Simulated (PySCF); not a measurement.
Values are calculated unless marked as measured or tabulated.
**SiGeH3Cl2**

The system: SiGeH3Cl2, a small molecule (built as: Ge site whose three back bonds go to SiH3, Cl, Cl); neutral, doublet. The structure, one conformer, was relaxed in the gas phase by PBE0-D3(BJ)/def2-SVP. No frequency run checks that it is a minimum.

SMILES: [SiH3][Ge]([Cl])[Cl]

Coordinates in Å:
```
Ge1     0.098    1.431   -0.211
Si2    -0.606   -0.872    0.091
Cl3     1.285    1.915    1.551
Cl4     1.481    1.404   -1.896
H5      0.615   -1.713    0.258
H6     -1.468   -0.927    1.307
H7     -1.375   -1.273   -1.122
```

EPR values by unrestricted B3LYP, IGLO-III on Cl Si, def2-TZVP-core on Ge, pcH-1 on H (-core: s and p functions uncontracted, three tight s functions added).

Q: Predict g and the largest hyperfine couplings. Where does the spin sit?

A: g = 2.0029, 2.0103, 2.0208. The spin sits on Ge1 (58 %, bonded to 2 Cl + 1 Si) by Mulliken populations.
| atom | isotope | isotropic (MHz) | dipolar, principal values (MHz) |
| --- | --- | --- | --- |
| Ge1 | 73Ge | -266.4 | -50.2, 24.4, 25.7 |
| Si2 | 29Si | -156.0 | -49.3, 23.6, 25.7 |
| Cl3 | 35Cl | 13.4 | -22.7, -19.9, 42.6 |
| Cl4 | 35Cl | 13.4 | -22.7, -19.8, 42.5 |
| H5 | 1H | 51.1 | -3.6, 0.5, 3.2 |
| H7 | 1H | -1.6 | -3.3, -0.8, 4.0 |

Q: How do the isotropic couplings move with BHandHLYP?

A: Ge1 -266.4 to -286.0 MHz, Si2 -156.0 to -153.3 MHz, Cl3 13.4 to 16.1 MHz, Cl4 13.4 to 16.1 MHz.

Hyperfine couplings lack scalar relativity, which matters from Cu on.

The 2 runs behind this took 5.7 min in all, one thread each of Arm Neoverse N1 on a shared host, launched as `OMP_NUM_THREADS=1 python cluster_run.py task.json out`.
